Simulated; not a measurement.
Stepwise reaction of `CO[Si](F)(F)SC` with hydrogen, as a gas-phase model of exchange steps in deposition or etching. ΔE in kJ/mol.

Calculated with an electronic-structure code (gas phase, PBE0-D4/def2-TZVP geometries, no zero-point term in ΔE). CCSD(T)/CBS adds triple-zeta CCSD(T) − MP2 to the extrapolated MP2 energy (def2 sets, frozen cores). This one scheme is used for every species. DFT in def2-TZVPP. B3LYP here is the variant with VWN-RPA as its local correlation; programs differ in this. Each species was taken in one conformer, which may not be the lowest.

```csv
step,reaction,PBE-D4,B3LYP-D4,ωB97M-V,CCSD(T)/CBS
1,`CO[Si](F)(F)SC` + H₂ → `CO[SiH](F)SC` + H–F,126.2,135.4,135.8,131.7
```

(1) Give the row of step 2, `CO[SiH](F)SC` + H₂ → `CO[SiH2]SC` + H–F. (Estimate.)

(2) By hand: ΔE of the 2 steps together at CCSD(T)/CBS.

Answers

(1) The calculation gave: 
| step | reaction | PBE-D4 | B3LYP-D4 | ωB97M-V | CCSD(T)/CBS |
| --- | --- | --- | --- | --- | --- |
| 2 | `CO[SiH](F)SC` + H₂ → `CO[SiH2]SC` + H–F | 124.1 | 133.6 | 133.9 | 129.8 |

(2) (131.7) + (129.8) = 261.5 kJ/mol, or 130.8 kJ/mol a step.

In ΔE the steps differ by no more than 1.9 kJ/mol. All are uphill at CCSD(T)/CBS. PBE-D4 differs from CCSD(T)/CBS by -5.7 to -5.5 kJ/mol a step. Isolated molecules leave out the surface, adducts and barriers. Largest T1 diagnostic: 0.011.

Wall times of runs on species here (2 to 13 atoms): B97M-V/def2-TZVPP single point (3 runs), 0.15 to 14 s each on 2 threads, plus one NVIDIA H100 GPU for one of the runs; PBE0-D4/def2-TZVP relaxation (5 runs), 0.15 to 62 s each on 2 threads, plus one NVIDIA H100 GPU for 3 of the runs. The processor was AMD EPYC 7R13 (where recorded). Some hosts and some GPUs were shared, so the times are rough. The program was a development build.
